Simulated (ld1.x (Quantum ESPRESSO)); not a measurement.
Pseudopotential generation for lutetium (Lu): ultrasoft, LDA (PZ), scalar-relativistic.

ld1.x (Quantum ESPRESSO) 7.5 was run on this input:

```
&input
   title='Lu', zed=71., rel=1, dft='PZ', iswitch=3,
   config='[Xe] 4f14 5d2 6s1 6p0',
   nld=4, rlderiv=3.85, eminld=-4.0, emaxld=5.0, deld=0.02
 /
 &inputp
   pseudotype=3, tm=.true., lloc=-2, rcloc=0.85,
   nlcc=.false.,
   which_augfun='PSQ', rmatch_augfun_nc=.true.,
   file_pseudopw='Lu.UPF', file_wfcaegen='ae.wfc', file_wfcncgen='nc.wfc', file_beta='beta', file_chi='chi', file_wfcusgen='us.wfc'
 /
8
6S  1  0   1.00   0.00  2.70  3.55  0.0
6S  1  0   0.00   0.85  2.70  3.55  0.0
5P  2  1   6.00   0.00  1.85  2.45  0.0
6P  3  1   0.00   0.00  1.85  2.45  0.0
5D  3  2   2.00   0.00  2.75  3.25  0.0
5D  3  2   0.00   1.15  2.75  3.25  0.0
4F  4  3  14.00   0.00  0.95  1.05  0.0
4F  4  3   0.00   2.50  0.95  1.05  0.0
 &test
   configts(1)='4f14 5p6 5d2 6s1 6p0'
 /
```

Command:

```bash
ld1.x < Lu.in > Lu.out
```

Resulting log (shortened: banner, matrices, multipoles, cross overlaps and the repeated all-electron block are left out):

```
Program LD1 v.7.5
     --------------------------- All-electron run ----------------------------

     Lu
     scalar relativistic calculation

     atomic number is 71.00
     dft =PZ   lsd =0 sic =0 latt =0  beta=0.20 tr2=1.0E-14
     Exchange-correlation= PZ
                           (   1   1   0   0   0   0   0)
     mesh =1271 r(mesh) = 100.71756 a.u. xmin = -7.00 dx = 0.01250
     1 Ry =  13.60569312 eV, c = 137.03599908

     n l     nl                  e(Ry)          e(Ha)          e(eV)
     1 0     1S 1( 2.00)     -4644.4224     -2322.2112    -63190.5858
     2 0     2S 1( 2.00)      -790.6144      -395.3072    -10756.8571
     2 1     2P 1( 6.00)      -695.7802      -347.8901     -9466.5717
     3 0     3S 1( 2.00)      -179.0759       -89.5379     -2436.4515
     3 1     3P 1( 6.00)      -150.6222       -75.3111     -2049.3201
     4 0     4S 1( 2.00)       -35.5441       -17.7720      -483.6015
     4 1     4P 1( 6.00)       -26.2027       -13.1013      -356.5054
     3 2     3D 1(10.00)      -116.4059       -58.2030     -1583.7831
     5 0     5S 1( 2.00)        -4.4215        -2.2107       -60.1572
     5 1     5P 1( 6.00)        -2.2657        -1.1329       -30.8268
     4 2     4D 1(10.00)       -14.0189        -7.0094      -190.7368
     4 3     4F 1(14.00)        -0.6486        -0.3243        -8.8251
     5 2     5D 1( 2.00)        -0.1092        -0.0546        -1.4857
     6 0     6S 1( 1.00)        -0.3372        -0.1686        -4.5875
     6 1     6P 1( 0.00)        -0.1011        -0.0506        -1.3758

     final scf error:  6.3E-15 reached in  36 iterations

     Etot =  -29108.831661 Ry,  -14554.415830 Ha, -396045.830745 eV

     Ekin =   31803.287559 Ry,   15901.643780 Ha,  432705.770836 eV
     Encl =  -71757.646816 Ry,  -35878.823408 Ha, -976312.521811 eV
     Eh   =   11428.270223 Ry,    5714.135111 Ha,  155489.537577 eV
     Exc  =    -582.742627 Ry,    -291.371313 Ha,   -7928.617347 eV

     normalization and overlap integrals

     s(1S/1S) =  1.000000  <r> =   0.0193  <r2> =    0.0005  r(max) =   0.0121
     s(2S/2S) =  1.000000  <r> =   0.0819  <r2> =    0.0079  r(max) =   0.0698
     s(2P/2P) =  1.000000  <r> =   0.0729  <r2> =    0.0065  r(max) =   0.0564
     s(3S/3S) =  1.000000  <r> =   0.2128  <r2> =    0.0518  r(max) =   0.1969
     s(3P/3P) =  1.000000  <r> =   0.2125  <r2> =    0.0523  r(max) =   0.1944
     s(4S/4S) =  1.000000  <r> =   0.4782  <r2> =    0.2583  r(max) =   0.4437
     s(4P/4P) =  1.000000  <r> =   0.5081  <r2> =    0.2939  r(max) =   0.4664
     s(3D/3D) =  1.000000  <r> =   0.1925  <r2> =    0.0435  r(max) =   0.1572
     s(5S/5S) =  1.000000  <r> =   1.1720  <r2> =    1.5489  r(max) =   1.0380
     s(5P/5P) =  1.000000  <r> =   1.4009  <r2> =    2.2418  r(max) =   1.1910
     s(4D/4D) =  1.000000  <r> =   0.5477  <r2> =    0.3484  r(max) =   0.4782
     s(4F/4F) =  1.000000  <r> =   0.7261  <r2> =    0.7067  r(max) =   0.4664
     s(5D/5D) =  1.000000  <r> =   3.1337  <r2> =   12.8349  r(max) =   1.9152
     s(6S/6S) =  1.000000  <r> =   3.6915  <r2> =   15.6000  r(max) =   3.0797
     s(6P/6P) =  1.000000  <r> =   5.5288  <r2> =   35.5684  r(max) =   4.4252

     ------------------------ End of All-electron run ------------------------

     --------------------- Generating US pseudopotential ---------------------

      Generating local potential from pseudized AE potential:
      Matching radius rcloc =   0.8500
      Enforcing V''(0)=0 (lloc=-2)

      Local pseudo, rcloc= 0.850 Estimated cut-off energy=    43.69 Ry
      Wfc-us  6S rcutus= 3.534  Estimated cut-off energy=     3.73 Ry
      Wfc-us  6S rcutus= 3.534  Estimated cut-off energy=     6.93 Ry
      Wfc-us  5P rcutus= 2.429  Estimated cut-off energy=    14.64 Ry
      Wfc-us  6P rcutus= 2.429  Estimated cut-off energy=    27.43 Ry
      Wfc-us  5D rcutus= 3.278  Estimated cut-off energy=    10.63 Ry
      Wfc-us  5D rcutus= 3.278  Estimated cut-off energy=    20.24 Ry
      Wfc-us  4F rcutus= 1.038  Estimated cut-off energy=   147.17 Ry
      Wfc-us  4F rcutus= 1.038  Estimated cut-off energy=   226.92 Ry

      Problem with multipole  4  1:  6  2 l3=  3      0.0000135

     Q pseudized with Bessel functions
     Expected ecutrho=     711.1931 due to l1=  3   l2=  3

     ------------------- End of pseudopotential generation -------------------

     Computing logarithmic derivative in   3.83278
     Computing logarithmic derivative in   3.83278
     Computing the partial wave expansion
     R is outside the sphere for l=    0 j= 0.00
     R is outside the sphere for l=    0 j= 0.00
     R is outside the sphere for l=    1 j= 0.00
     R is outside the sphere for l=    1 j= 0.00
     R is outside the sphere for l=    2 j= 0.00
     R is outside the sphere for l=    2 j= 0.00
     R is outside the sphere for l=    3 j= 0.00
     R is outside the sphere for l=    3 j= 0.00

     ---------------------- Testing the pseudopotential ----------------------

     Lu
     scalar relativistic calculation

     atomic number is 71.00   valence charge is 23.00
     dft =PZ   lsd =0 sic =0 latt =0  beta=0.20 tr2=1.0E-14
     mesh =1271 r(mesh) = 100.71756 xmin = -7.00 dx = 0.01250

     n l     nl             e AE (Ry)        e PS (Ry)    De AE-PS (Ry)
     4 3     4F   1(14.00)       -0.64864       -0.64863       -0.00000
     2 1     5P   1( 6.00)       -2.26573       -2.26573       -0.00000
     3 2     5D   1( 2.00)       -0.10920       -0.10920        0.00000
     1 0     6S   1( 1.00)       -0.33718       -0.33718        0.00000
     3 1     6P   1( 0.00)       -0.10112       -0.10112       -0.00000

     eps = 1.9E-15  iter = 11

     Etot =  -29108.831661 Ry,  -14554.415830 Ha, -396045.830745 eV
     Etotps =  -495.314219 Ry,    -247.657109 Ha,   -6739.093257 eV

     Ekin =     175.077134 Ry,      87.538567 Ha,    2382.045760 eV
     Encl =   -1357.609472 Ry,    -678.804736 Ha,  -18471.217852 eV
     Ehrt =     486.889639 Ry,     243.444819 Ha,    6624.471010 eV
     Ecxc =     -46.573723 Ry,     -23.286861 Ha,    -633.667781 eV
     Epseu=     246.902203 Ry,     123.451102 Ha,    3359.275607 eV

     ---------------------- End of pseudopotential test ----------------------
```

The ghost test of this file was not conclusive. Its overlap operator is not positive definite in a basis up to 400 Ry (lowest eigenvalue s -1.77, p -0.69, d -3.69), so the file is unfit for use: the generalised eigenproblem breaks down once the basis is large enough, and its test numbers describe a broken file.

Generation and configuration tests took about 2.5 s on one core of a shared server CPU.

Transferability test of the new file with ld1.x, input:

```
&input
   title='Lu', zed=71., rel=1, dft='PZ', iswitch=2,
   config='[Xe] 4f14 5d2 6s1 6p0'
 /
 &test
   file_pseudo='Lu.UPF', nconf=10,
   configts(1)='4f14 5p6 5d2 6s1 6p0',
   configts(2)='4f14 5p6 5d1 6s2 6p0',
   configts(3)='4f14 5p6 5d1 6s1 6p0',
   configts(4)='4f14 5p6 5d1 6s0 6p0',
   configts(5)='4f14 5p5 5d1 6s2 6p0',
   configts(6)='4f14 5p6 5d0 6s2 6p0',
   configts(7)='4f14 5p6 5d1 6s1.5 6p0',
   configts(8)='4f13 5p6 5d1 6s2 6p0',
   configts(9)='4f14 5p6 5d2 6s1 6p0', lsdts(9)=1,
   configts(10)='4f14 5p6 5d1 6s2 6p0', lsdts(10)=1
 /
```

```bash
ld1.x < Lu.test.in > Lu.test.out
```

Pseudopotential blocks of its output, shortened (energy terms left out):

```
     ---------------------- Testing the pseudopotential ----------------------

     n l     nl             e AE (Ry)        e PS (Ry)    De AE-PS (Ry)
     4 3     4F   1(14.00)       -0.64864       -0.64863       -0.00000
     2 1     5P   1( 6.00)       -2.26573       -2.26573       -0.00000
     3 2     5D   1( 2.00)       -0.10920       -0.10920        0.00000
     1 0     6S   1( 1.00)       -0.33718       -0.33718        0.00000
     3 1     6P   1( 0.00)       -0.10112       -0.10112       -0.00000

     eps = 2.2E-15  iter = 11

     Etot =  -29108.831661 Ry,  -14554.415830 Ha, -396045.830744 eV
     Etotps =  -495.314219 Ry,    -247.657109 Ha,   -6739.093257 eV

     ---------------------- End of pseudopotential test ----------------------
```

The test run then stopped with an error in chargeps: “negative rho”.
